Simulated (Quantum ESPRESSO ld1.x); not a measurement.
Np+, 92 electrons, occupied as [Rn] 5f4 6d1 7s1.

Method: Dirac Kohn-Sham, BLYP, spin-unpolarised, spherical densities, point nucleus; open shells are shared between the two j in proportion to 2j + 1; computed with ld1.x of Quantum ESPRESSO 7.5.

Energy parts (eV):
total: -785878
kinetic: 970547
electron-nucleus: -2034993
Hartree: 291889
exchange-correlation: -13322

Orbitals (lengths in bohr, moments of r in powers of bohr):
orbital     occ.  eigenvalue (eV)       <r^4>   <1/r>  small-component weight
1s1/2          2          -118955   1.843e-07   125.6                1.31e-01
2s1/2          2         -22312.0  0.00002489   31.79                3.09e-02
2p1/2          2         -21516.5  0.00001421   31.66                3.10e-02
2p3/2          4         -17473.3  0.00002734   23.08                2.61e-02
3s1/2          2         -5656.91   0.0008852   11.54                1.06e-02
3p1/2          2         -5296.59   0.0007502   11.43                1.06e-02
3p3/2          4         -4362.29    0.001208   9.158                9.13e-03
3d3/2          4         -3796.60   0.0007626   9.062                9.02e-03
3d5/2          6         -3608.31   0.0008735   8.610                8.66e-03
4s1/2          2         -1455.70     0.01788   4.946                3.87e-03
4p1/2          2         -1293.12     0.01818   4.829                3.77e-03
4p3/2          4         -1048.18     0.02802   4.049                3.21e-03
4d3/2          4         -790.729     0.02923   3.870                3.00e-03
4d5/2          6         -745.871     0.03292   3.711                2.86e-03
4f5/2          6         -407.337     0.03450   3.449                2.52e-03
4f7/2          8         -395.537     0.03655   3.389                2.47e-03
5s1/2          2         -330.394      0.3189   2.201                1.26e-03
5p1/2          2         -266.823      0.3821   2.088                1.16e-03
5p3/2          4         -207.993      0.5945   1.797                9.68e-04
5d3/2          4         -115.234       1.001   1.575                7.72e-04
5d5/2          6         -106.490       1.142   1.515                7.30e-04
6s1/2          2         -55.6784       7.682  0.9284                3.07e-04
6p1/2          2         -37.2096       12.59  0.8209                2.45e-04
6p3/2          4         -27.5876       22.42  0.6976                1.85e-04
5f5/2    1.71429         -10.6099       13.06  0.9736                3.28e-04
5f7/2    2.28571          -9.6420       15.46  0.9454                3.11e-04
7s1/2          1          -9.4346       349.7  0.3389                4.53e-05
6d3/2        0.4          -8.1678       158.7  0.4481                7.47e-05
6d5/2        0.6          -7.5614       194.9  0.4243                6.68e-05

The highest occupied level is 6d5/2 at -7.561 eV. Summed over all electrons, <r^2> = 79.21 bohr^2, which gives a Langevin (diamagnetic) susceptibility term of -62.7 x 10^-6 cm^3/mol. The density falls to 0.001 e/bohr^3 at r = 4.76 bohr. For comparison, the ionisation energy in NIST's Atomic Spectra Database is 11.5 eV (semi-empirical). In exact Kohn-Sham theory the highest level is minus the ionisation energy, but local and semilocal functionals leave it too shallow, through self-interaction and a potential that decays too fast; potentials with the right tail come closer.

Beside tabulated values, note that spin-unpolarised runs miss the spin-polarisation part of the exchange energy of open shells.

The calculation behind this took 1 s (wall time) on one thread (processor not recorded).
